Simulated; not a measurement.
One start relaxed at several levels (unnamed code in def2-TZVP with def2 ECPs; correlated levels with the program's default frozen cores; PBE unrestricted, r2SCAN unrestricted, B3LYP (VWN5) unrestricted, PBE0 unrestricted, CCSD(T) restricted): InF, multiplicity 1.

```xyz
2

In    -0.5545    -0.4514    -0.7527
F      0.5545     0.4514     0.7527
```
Charge 0, spin multiplicity 1.

CCSD(T) started from a stationary point reached with PBE0/def2-TZVP with def2 ECPs. Bonds are judged by distance (1.2 times the sum of covalent radii, 1.32 for bridging hydrogen, 1.5 where pieces are held stiffly; atoms across a flat four-ring of two O, N, S or halogen bridges, and doubly bridged s-block atoms, are not joined).

| level | first stationary point | lowering from it (kcal/mol) | final structure | point group | F–In bonds (Å) | lowest mode (cm⁻¹) | rough cost (core-s, shared machine) |
|---|---|---|---|---|---|---|---|
| PBE | minimum | 0.0 | same bonds | C∞v | 2.020 | 504 | 20 |
| r2SCAN | minimum | 0.0 | same bonds | C∞v | 1.993 | 534 | 30 |
| B3LYP (VWN5) | minimum | 0.0 | same bonds | C∞v | 2.011 | 515 | 20 |
| PBE0 | minimum | 0.0 | same bonds | C∞v | 1.994 | 530 | 30 |
| CCSD(T) | minimum | 0.0 | same bonds | C∞v | 1.988 | 545 | 300 (from a pre-relaxed start) |

No other multiplicity that converged ends lower. Spin–orbit coupling is left out, which matters for heavy atoms.
PBE, r2SCAN, B3LYP (VWN5), PBE0: At the end point <S²> = 0.00.
CCSD(T): Frozen orbitals beyond the core potentials: 5.
